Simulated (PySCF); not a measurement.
BO, charge +1, singlet, at a GFN2-xTB geometry (a state made from the parent by changing its charge); PBE/def2-TZVP, IEF-PCM(dichloromethane) run with PySCF.

PySCF was given this input:
```python
from pyscf import gto, scf, dft, solvent

mol = gto.Mole()
mol.atom = '''
    B    -0.000000   -0.000000   -0.704565
    O     0.000000    0.000000    0.440353
'''
mol.basis = 'def2-tzvp'
mol.charge = 1
mol.spin = 0
mol.verbose = 4
mol.build()

mf = dft.RKS(mol)
mf.xc = 'pbe'
mf = mf.PCM()
mf.with_solvent.method = 'IEF-PCM'
mf.with_solvent.eps = 8.93
mf.kernel()
mf.analyze()
```

The log (banner, timings and long lists left out):

```
PySCF version 2.14.0

[INPUT] verbose = 4
[INPUT] num. atoms = 2
[INPUT] num. electrons = 12
[INPUT] charge = 1
[INPUT] spin (= nelec alpha-beta = 2S) = 0
[INPUT] symmetry False subgroup None
[INPUT] Mole.unit = angstrom
[INPUT] Symbol           X                Y                Z      unit          X                Y                Z       unit  Magmom
[INPUT]  1 B      0.000000000000   0.000000000000  -0.704565000000 AA    0.000000000000   0.000000000000  -1.331434886954 Bohr   0.0
[INPUT]  2 O      0.000000000000   0.000000000000   0.440353000000 AA    0.000000000000   0.000000000000   0.832146568131 Bohr   0.0

nuclear repulsion = 18.4878641411874
number of shells = 22
number of NR pGTOs = 92
number of NR cGTOs = 62
basis = def2-tzvp
ecp = {}

******** <class 'pyscf.solvent._attach_solvent.PCMRKS'> ********
method = PCMRKS
initial guess = minao
damping factor = 0
level_shift factor = 0
DIIS = <class 'pyscf.scf.diis.CDIIS'>
diis_start_cycle = 1
diis_space = 8
diis_damp = 0
SCF conv_tol = 1e-09
SCF conv_tol_grad = None
SCF max_cycles = 50
direct_scf = True
direct_scf_tol = 1e-13
XC library pyscf.dft.libxc version 7.1.2
    S. Lehtola, C. Steigemann, M. J. T. Oliveira, and M. A. L. Marques,  SoftwareX 7, 1–5 (2018)
XC functionals = pbe
    J. P. Perdew, K. Burke, and M. Ernzerhof,  Phys. Rev. Lett. 77, 3865 (1996)
    J. P. Perdew, K. Burke, and M. Ernzerhof,  Phys. Rev. Lett. 78, 1396 (1997)
    J. P. Perdew, K. Burke, and M. Ernzerhof,  Phys. Rev. Lett. 77, 3865 (1996)
    J. P. Perdew, K. Burke, and M. Ernzerhof,  Phys. Rev. Lett. 78, 1396 (1997)
radial grids:
    Treutler-Ahlrichs [JCP 102, 346 (1995); DOI:10.1063/1.469408] (M4) radial grids

becke partition: Becke, JCP 88, 2547 (1988); DOI:10.1063/1.454033
pruning grids: <function nwchem_prune>
grids dens level: 3
symmetrized grids: False
atomic radii adjust function: <function treutler_atomic_radii_adjust>
small_rho_cutoff = 0
******** <class 'pyscf.solvent.pcm.PCM'> (In testing) ********

WARN: PCM is an experimental feature. It is still in testing.
Features and APIs may be changed in the future.

lebedev_order = 29 (302 grids per sphere)
eps = 8.93
frozen = False
Set gradient conv threshold to 3.16228e-05
Initial guess from minao.
tot grids = 28128
PCM E_diel = -1.46669877765924e-05
Solvent Energy = -1.46669877765924e-05
init E= -100.126859338359
  HOMO = -0.479870699101116  LUMO = -0.250987303862878  gap/eV = 6.22823
PCM E_diel = -0.139715845172279
Solvent Energy = -0.139715845172279
cycle= 1 E= -99.3500231024822  delta_E= 0.777  |g|= 1.01  |ddm|= 1.71
  HOMO = -0.402285608372111  LUMO = -0.260106812991342  gap/eV = 3.86888
PCM E_diel = -0.487853955423857
Solvent Energy = -0.487853955423857
cycle= 2 E= -94.9151141327664  delta_E= 4.43  |g|= 3.73  |ddm|= 2.37
  HOMO = -0.497555274346493  LUMO = -0.362137861172474  gap/eV = 3.68490
PCM E_diel = -0.118171139247643
Solvent Energy = -0.118171139247643
cycle= 3 E= -99.5502156012354  delta_E= -4.64  |g|= 0.271  |ddm|= 2.23
  HOMO = -0.500117266417498  LUMO = -0.424064773682087  gap/eV = 2.06949
PCM E_diel = -0.105777940616696
Solvent Energy = -0.105777940616696
cycle= 4 E= -99.5717857612281  delta_E= -0.0216  |g|= 0.0803  |ddm|= 0.288
  HOMO = -0.497112573718561  LUMO = -0.42209611343274  gap/eV = 2.04130
PCM E_diel = -0.107276419479208
Solvent Energy = -0.107276419479208
cycle= 5 E= -99.5731428496032  delta_E= -0.00136  |g|= 0.0158  |ddm|= 0.0546
  HOMO = -0.499746883384278  LUMO = -0.423525752095092  gap/eV = 2.07408
PCM E_diel = -0.107415921168852
Solvent Energy = -0.107415921168852
cycle= 6 E= -99.5731875336218  delta_E= -4.47e-05  |g|= 0.00416  |ddm|= 0.00868
  HOMO = -0.499511437727541  LUMO = -0.423141740616792  gap/eV = 2.07813
PCM E_diel = -0.107468286124318
Solvent Energy = -0.107468286124318
cycle= 7 E= -99.5731905095281  delta_E= -2.98e-06  |g|= 0.00157  |ddm|= 0.00176
  HOMO = -0.49959949186773  LUMO = -0.423121743401651  gap/eV = 2.08107
PCM E_diel = -0.107502027783746
Solvent Energy = -0.107502027783746
cycle= 8 E= -99.5731910133613  delta_E= -5.04e-07  |g|= 9.31e-05  |ddm|= 0.000938
  HOMO = -0.499582543799146  LUMO = -0.423101009935159  gap/eV = 2.08117
PCM E_diel = -0.107502120094704
Solvent Energy = -0.107502120094704
cycle= 9 E= -99.573191015213  delta_E= -1.85e-09  |g|= 9.34e-06  |ddm|= 0.0001
  HOMO = -0.499582667374867  LUMO = -0.423101615911015  gap/eV = 2.08116
PCM E_diel = -0.107501921452436
Solvent Energy = -0.107501921452436
cycle= 10 E= -99.5731910152316  delta_E= -1.86e-11  |g|= 2.48e-07  |ddm|= 6.95e-06
  HOMO = -0.499582546502422  LUMO = -0.423101492728325  gap/eV = 2.08116
PCM E_diel = -0.107501924994158
Solvent Energy = -0.107501924994158
Extra cycle  E= -99.5731910152315  delta_E= 8.53e-14  |g|= 1.23e-07  |ddm|= 4.52e-07
converged SCF energy = -99.5731910152315
**** SCF Summaries ****
Total Energy =                         -99.573191015231487
Nuclear Repulsion Energy =              18.487864141187409
One-electron Energy =                 -168.103429789035602
Two-electron Energy =                   50.149876557610867
Two-electron Coulomb Energy =           62.341326433938782
DFT Exchange-Correlation Energy =      -12.191449876327912
HOMO-LUMO gap [eV] =                     2.081155477463327
**** MO energy ****
MO #1   energy= -18.9409988464034  occ= 2
MO #2   energy= -6.85317074156915  occ= 2
MO #3   energy= -1.09809867905562  occ= 2
MO #4   energy= -0.539225099121982 occ= 2
MO #5   energy= -0.499582546502448 occ= 2
MO #6   energy= -0.499582546502422 occ= 2
MO #7   energy= -0.423101492728325 occ= 0
MO #8   energy= -0.160877101983359 occ= 0
MO #9   energy= -0.160877101983341 occ= 0
MO #10  energy= 0.0174368449437559 occ= 0
MO #11  energy= 0.0660926751476439 occ= 0
MO #12  energy= 0.0840646241217856 occ= 0
MO #13  energy= 0.0840646241217907 occ= 0
MO #14  energy= 0.251374343456995  occ= 0
 ** Mulliken pop on meta-lowdin orthogonal AOs  **
 ** Mulliken pop  **
 ** Mulliken atomic charges  **
charge of    0B =      1.11157
charge of    1O =     -0.11157

WARN: System has nonzero charge 1; the dipole moment is origin-dependent.
Location of origin: [0. 0. 0.]

Dipole moment(X, Y, Z, Debye):  0.00000, -0.00000, -6.05224
```
